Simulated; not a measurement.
Mulliken charges of C2H2F4O, SMILES `FCOC(F)(F)F` from r2SCAN/def2-TZVPP (PBE0-D4/def2-TZVP geometry).

```tsv
atom	x (Å)	y (Å)	z (Å)	charge (e)
F1	-1.465	-1.354	-0.320	-0.209
C2	-0.453	-0.652	-0.896	0.252
O3	-0.358	0.618	-0.321	-0.261
C4	0.418	0.734	0.779	0.574
F5	0.341	1.983	1.196	-0.155
F6	0.038	-0.076	1.765	-0.163
F7	1.699	0.452	0.514	-0.177
H8	-0.696	-0.489	-1.945	0.065
H9	0.475	-1.215	-0.771	0.074
```

Task: By hand: the dipole of these point charges (1 e Å = 4.8032 D).

Result: Σ q r = (0.156, -0.118, -0.376) e Å, of length 0.424 e Å = 2.04 D.

Task: How does the dipole of the full density compare? (Estimate.)

Result: The calculation gave: (0.136, -0.132, -0.362) e Å, 1.96 D; the point charges give 1.04 times that, at 3° from its direction.

Point charges leave out the atoms' own dipoles, such as those of lone pairs, and Mulliken's split depends on the basis, so the close match here is no proof of good charges.

Wall-clock times of runs on this molecule (9 atoms): PBE0-D4/def2-TZVPP single point, 4.8 s on 2 threads; PBE0-D4/def2-TZVP relaxation, 52 s on one NVIDIA H100 GPU, with 2 threads. The processor was AMD EPYC 7R13. The hosts and some GPUs were shared, so the times are rough. The program was a development build.
